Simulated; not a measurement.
Question: All-electron atom: Ac5+ in [Hg] 6p4 (the NIST ground configuration). Calculated with a radial shooting solver on a logarithmic mesh with Libxc functionals: scalar-relativistic Kohn-Sham, BLYP, spin-polarised, spherical densities, point nucleus; open shells are filled with parallel spins first (spin-orbit coupling, left out, can overturn this in heavy ions). Some entries of the table are withheld. Estimate them.

| orbital | occ. | eigenvalue (eV) | <r^2> (bohr^2) |
|---|---|---|---|
| 1s up | 1 | -107183.9 | 0.0002866 |
| 1s down | 1 | -107183.8 | 0.0002866 |
| 2s up | 1 | -19827.37 | 0.004303 |
| 2s down | 1 | -19827.33 | 0.004303 |
| 2p up | 3 | -16649.81 | 0.003790 |
| 2p down | 3 | -16649.75 | 0.003790 |
| 3s up | 1 | -4981.166 | 0.02758 |
| 3s down | 1 | -4981.114 | 0.02758 |
| 3p up | 3 | -4091.799 | 0.02926 |
| 3p down | 3 | -4091.741 | 0.02926 |
| 3d up | 5 | -3282.855 | 0.02431 |
| 3d down | 5 | -3282.800 | 0.02431 |
| 4s up | 1 | -1274.448 | 0.1286 |
| 4s down | 1 | -1274.362 | 0.1286 |
| 4p up | 3 | -983.7025 | 0.1492 |
| 4p down | 3 | -983.6124 | 0.1492 |
| 4d up | 5 | -678.4308 | 0.1639 |
| 4d down | 5 | -678.3319 | 0.1639 |
| 4f up | 7 | -349.9810 | 0.1687 |
| 4f down | 7 | -349.8759 | 0.1686 |
| 5s up | 1 | -311.7100 | 0.5684 |
| 5s down | 1 | -311.4851 | 0.5683 |
| 5p up | 3 | -223.8392 | 0.7246 |
| 5p down | 3 | -223.6154 | 0.7236 |
| 5d up | 5 | -128.5696 | 1.039 |
| 5d down | 5 | -128.2045 | 1.032 |
| 6s up | 1 | (1) | 2.662 |
| 6s down | 1 | (2) | 2.648 |
| 6p up | 3 | -64.7843 | 3.705 |
| 6p down | 1 | -63.1231 | 3.733 |

Answer: 
(1) 6s up eigenvalue (eV): -87.2414
(2) 6s down eigenvalue (eV): -85.7481

The run behind this needed 0.43 s of wall time on one thread (processor not recorded).
